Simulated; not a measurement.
Results of a calculation; reference values are marked as such.
Ionisation ladder of hassium, from Hs I to Hs IV. Each ion is in the ground configuration listed by NIST, and IE = E(next ion) - E(this ion). Level of theory: Dirac Kohn-Sham, PBE, spin-unpolarised, spherical densities, point nucleus; open shells fill j = l - 1/2 first (a radial shooting solver on a logarithmic mesh with Libxc functionals).

Hs I: configuration [Rn] 5f14 6d6 7s2; E (hartree) -42964.9941; IE, Delta-SCF (eV) 8.358; <r> HOMO (bohr) 2.21; IE, NIST (eV) 7.6; kind semi-emp.; error (eV) +0.758
Hs II: configuration [Rn] 5f14 6d5 7s2; E (hartree) -42964.6870; IE, Delta-SCF (eV) 19.530; <r> HOMO (bohr) 2.04; IE, NIST (eV) 18.2; kind semi-emp.; error (eV) +1.330
Hs III: configuration [Rn] 5f14 6d5 7s1; E (hartree) -42963.9692; IE, Delta-SCF (eV) 26.944; <r> HOMO (bohr) 1.96; IE, NIST (eV) 29.3; kind semi-emp.; error (eV) -2.356
Hs IV: configuration [Rn] 5f14 6d4 7s1; E (hartree) -42962.9791; IE, Delta-SCF (eV) 37.668; <r> HOMO (bohr) 2.39; IE, NIST (eV) 37.7; kind semi-emp.; error (eV) -0.032

Reference values: NIST Atomic Spectra Database (exp. = measured, semi-emp. = semi-empirical, theory = theoretical value adopted there). The ionisation energy per charge of the ion left behind rises most, in proportion, at Hs II ([Rn] 5f14 6d5 7s2), from 8.358 to 9.765 eV. Against the entries that are not theoretical the mean signed error is +2.3 % and the largest +10.0 %. Spin polarisation and multiplet splitting are left out, so open shells lie too high by an amount that depends on their filling.

Beside tabulated values, note that spin-unpolarised runs miss the spin-polarisation part of the exchange energy of open shells.

Timing: 5 timed runs behind this took 0.33 to 5.9 s of wall time each (median 0.33 s), on one thread (processor not recorded).
